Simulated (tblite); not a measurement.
Compound: C3H12BPS2.
Bonds: C1–S2, S2–B3, B3–C4, B3–P5, B3–S6, S6–C7. Hydrogens: H8, H9, H10 on C1; H11, H12, H13 on C4; H14, H15, H16 on P5; H17, H18, H19 on C7.

Computed with GFN2-xTB (tblite), gas phase: L-BFGS steps from a force-field or distance-geometry start until the largest atomic force falls under 0.01 eV/Å.

Step 63: E = -619.9417 eV
```
atom  x, y, z in Å  |  force x, y, z in eV/Å
C1      1.8539    1.6611   -0.2753   -0.018  -0.032  -0.020
S2      1.0779    0.3280   -1.2500    0.091   0.024   0.022
B3     -0.0936   -0.5474    0.0199    0.011   0.050  -0.030
C4     -1.1308   -1.5248   -0.7220    0.025   0.029   0.033
P5      1.3299   -1.5095    0.9891   -0.022  -0.050   0.032
S6     -0.7953    0.5611    1.4083   -0.073   0.036  -0.016
C7     -2.2334    1.3117    0.5744    0.024   0.016   0.010
H8      1.1117    2.0990    0.3860    0.011   0.010   0.006
H9      2.6897    1.2651    0.3008   -0.018   0.001   0.007
H10     2.2202    2.3957   -0.9840   -0.029   0.013  -0.001
H11    -0.6164   -2.1893   -1.4171   -0.032   0.004   0.020
H12    -1.6816   -2.1405   -0.0119   -0.030  -0.039  -0.017
H13    -1.8612   -0.9645   -1.3045    0.032  -0.039   0.006
H14     2.2971   -2.1540    0.2534   -0.009  -0.020  -0.060
H15     1.2195   -2.3983    2.0579    0.001   0.017  -0.002
H16     2.1208   -0.5832    1.6328    0.002   0.002  -0.005
H17    -1.9121    1.7266   -0.3752    0.004  -0.003  -0.025
H18    -3.0139    0.5723    0.4261    0.044  -0.064   0.009
H19    -2.5925    2.1001    1.2254   -0.013   0.045   0.032
```

Step 64: E = -619.9430 eV
```
atom  x, y, z in Å  |  force x, y, z in eV/Å
C1      1.8546    1.6605   -0.2738   -0.005  -0.006  -0.006
S2      1.0914    0.3196   -1.2454    0.070   0.005   0.021
B3     -0.0923   -0.5512    0.0222    0.034   0.079  -0.022
C4     -1.1336   -1.5186   -0.7238    0.010  -0.002   0.026
P5      1.3297   -1.5080    0.9923    0.020  -0.042   0.035
S6     -0.7932    0.5610    1.4081   -0.056   0.028  -0.021
C7     -2.2324    1.3050    0.5728   -0.010   0.028   0.001
H8      1.1086    2.0913    0.3886    0.022   0.006   0.000
H9      2.6953    1.2729    0.3015   -0.026   0.008   0.004
H10     2.2131    2.3998   -0.9824   -0.035  -0.003   0.006
H11    -0.6287   -2.1825   -1.4255   -0.002   0.002   0.018
H12    -1.6879   -2.1364   -0.0183   -0.033  -0.036  -0.005
H13    -1.8607   -0.9501   -1.3012    0.011  -0.023  -0.003
H14     2.2867   -2.1659    0.2545   -0.016  -0.024  -0.048
H15     1.2212   -2.3834    2.0735    0.006   0.017  -0.010
H16     2.1340   -0.5788    1.6191   -0.030  -0.022  -0.020
H17    -1.9128    1.7183   -0.3793   -0.007  -0.008   0.006
H18    -3.0109    0.5616    0.4269    0.062  -0.029   0.016
H19    -2.5922    2.0942    1.2241   -0.014   0.024   0.001
```

**Question.** Estimate the geometry and energy of step 65. (The exact step hangs on the optimiser's Hessian estimate; all steps are aligned on step 64, rigid shifts and turns removed.)

**Answer.** E = -619.9440 eV, largest force 0.090 eV/Å
```
atom  x, y, z in Å  |  force x, y, z in eV/Å
C1      1.8553    1.6595   -0.2732    0.006   0.018   0.010
S2      1.1021    0.3137   -1.2427    0.038  -0.020   0.014
B3     -0.0917   -0.5518    0.0225    0.044   0.078  -0.011
C4     -1.1340   -1.5159   -0.7246   -0.005  -0.026   0.017
P5      1.3288   -1.5076    0.9949    0.041  -0.023   0.022
S6     -0.7934    0.5622    1.4065   -0.021   0.019  -0.014
C7     -2.2329    1.3034    0.5727   -0.036   0.032  -0.006
H8      1.1071    2.0862    0.3897    0.022   0.002  -0.001
H9      2.6984    1.2770    0.3019   -0.021   0.014   0.005
H10     2.2088    2.4020   -0.9815   -0.033  -0.010   0.007
H11    -0.6347   -2.1793   -1.4301    0.028  -0.003   0.015
H12    -1.6908   -2.1363   -0.0232   -0.026  -0.021   0.007
H13    -1.8593   -0.9447   -1.3003   -0.012  -0.002  -0.011
H14     2.2798   -2.1710    0.2537   -0.021  -0.028  -0.037
H15     1.2230   -2.3756    2.0821    0.009   0.009  -0.008
H16     2.1401   -0.5766    1.6121   -0.044  -0.035  -0.025
H17    -1.9155    1.7151   -0.3814   -0.016  -0.008   0.026
H18    -3.0092    0.5561    0.4293    0.064  -0.001   0.019
H19    -2.5918    2.0929    1.2254   -0.017   0.005  -0.027
```

The energy changes by -0.0010 eV. The first-order estimate −F·Δx gives -0.0013 eV and the mean of the old and new forces, exact on a quadratic surface, -0.0010 eV. The step makes an angle of 76° with the force vector and moves no atom by more than 0.012 Å.

What follows is the cost of the whole relaxation. On one thread, Arm Neoverse N1 (aarch64), no GPU (shared host), this took 1.9 s.
